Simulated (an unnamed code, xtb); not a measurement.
Final energies of SiH(NMe2)3 (drawn as CN(C)[SiH](N(C)C)N(C)C), multiplicity 1 in kcal/mol relative to the start "torsions set: N2-Si1-N5-C6 = 0 deg, N2-Si1-N8-C9 = 180 deg", each level at its own relaxed geometry (xtb for GFN2-xTB, else the unnamed code in def2-SVP; the unnamed code runs restricted). Saddle points were followed down their imaginary modes. A star marks a level that ends at another structure (bonds, symmetry or shape) than PBE0. These are local relaxations, not a global search.

PBE started from a stationary point reached with GFN2-xTB; PBE0 started from a stationary point reached with GFN2-xTB, and so inherits that basin.

The structure taken as zero, at PBE0/def2-SVP:

```xyz
29

Si    -0.1412    -0.6485    -0.1356
N     -1.2687     0.0793     0.9690
C     -2.5426     0.6011     0.5403
C     -1.1823    -0.1080     2.3960
N     -0.3044     0.2216    -1.6348
C     -0.2006     1.6567    -1.7016
C     -0.2288    -0.4284    -2.9167
N      1.3958    -0.6599     0.6823
C      2.3273    -1.7500     0.5579
C      1.9659     0.5315     1.2570
H     -0.3592    -2.0790    -0.5202
H     -2.7298     1.6104     0.9567
H     -3.3855    -0.0426     0.8644
H     -2.5779     0.6739    -0.5555
H     -1.9835    -0.7734     2.7769
H     -0.2165    -0.5571     2.6659
H     -1.2766     0.8529     2.9389
H      0.7650     1.9937    -2.1313
H     -1.0029     2.0934    -2.3286
H     -0.2932     2.0981    -0.6976
H     -1.0439    -0.0938    -3.5881
H     -0.3207    -1.5192    -2.8050
H      0.7263    -0.2256    -3.4438
H      3.1964    -1.4993    -0.0846
H      1.8360    -2.6326     0.1216
H      2.7324    -2.0497     1.5444
H      2.3703     0.3402     2.2705
H      2.7985     0.9407     0.6487
H      1.2021     1.3182     1.3525
```
Charge 0, spin multiplicity 1.

Some of these ends are very flat (a mode under 20 cm⁻¹), so their symmetry is not resolved and earns no star.

| start | ends at PBE0 as | GFN2-xTB | PBE | PBE0 |
|---|---|---|---|---|
| torsions set: N2-Si1-N5-C6 = 0 deg, N2-Si1-N8-C9 = 180 deg | same bonds (Cs) | 0.0 | 0.0 | 0.0 |
| reference geometry (rough xTB geometry) | same bonds (C3); against the zero: sorted bond angles differing by up to 10°; C–N–Si–N torsions 20/21/22/74/75° against 35/53/66/67° | -1.1* | 0.4 | … |
| torsions set: N2-Si1-N5-C6 = 120 deg, N2-Si1-N8-C9 = 0 deg | same bonds (C3); against the zero: sorted bond angles differing by up to 10°; C–N–Si–N torsions 21/74° against 35/53/66/67° | -1.2 | 0.4 | … |

Task: Estimate the withheld PBE0 energies.

Result: 
- reference geometry (rough xTB geometry), PBE0: 0.3
- torsions set: N2-Si1-N5-C6 = 120 deg, N2-Si1-N8-C9 = 0 deg, PBE0: 0.3

* reference geometry (rough xTB geometry), GFN2-xTB: same bonds (C1); against PBE0: another conformation, C–N–Si–N torsions 11/19/25/65/77/78° against 20/21/22/74/75°.
